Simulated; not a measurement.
GaMe3 (C3H9Ga). Charge 0, multiplicity 1. Geometry PBE0-D4/def2-SVP, basis def2-TZVP.

```xyz
13

C    -0.301    1.942    0.197
C     1.729   -0.668   -0.684
C    -1.425   -1.274    0.495
Ga    0.003   -0.001    0.007
H    -1.280    2.187    0.634
H    -0.232    2.431   -0.790
H     0.485    2.394    0.824
H     1.570   -1.213   -1.629
H     2.172   -1.391    0.022
H     2.461    0.132   -0.868
H    -1.126   -2.326    0.380
H    -2.317   -1.098   -0.129
H    -1.739   -1.114    1.540
```

```tsv
run	HOMO (eV)	LUMO (eV)
A	-6.51	-1.22
B	-7.43	-0.50
C	-6.46	-1.03
D	-6.21	-1.32
E	-9.66	1.13
```

**Question.** The runs used B97M-V, PBE, PBE0, r2SCAN, ωB97M-V. Estimate which is which.

**Answer.** A B97M-V (0 % exact exchange); B PBE0 (25 % exact exchange); C r2SCAN (0 % exact exchange); D PBE (0 % exact exchange); E ωB97M-V (range-separated). Exact exchange lowers occupied and raises empty levels; among semilocal functionals meta-GGAs tend to open the gap a little, and such runs are hard to tell apart. The gap grows from 4.89 eV (PBE) to 10.79 eV (ωB97M-V).

Run times: 5 timed runs behind this (inputs of 13 atoms) took 3.3 to 8.5 s of wall time each (median 3.8 s), on 2 threads of Intel Xeon Platinum 8488C. The hosts were shared with other jobs. The program was a development build.
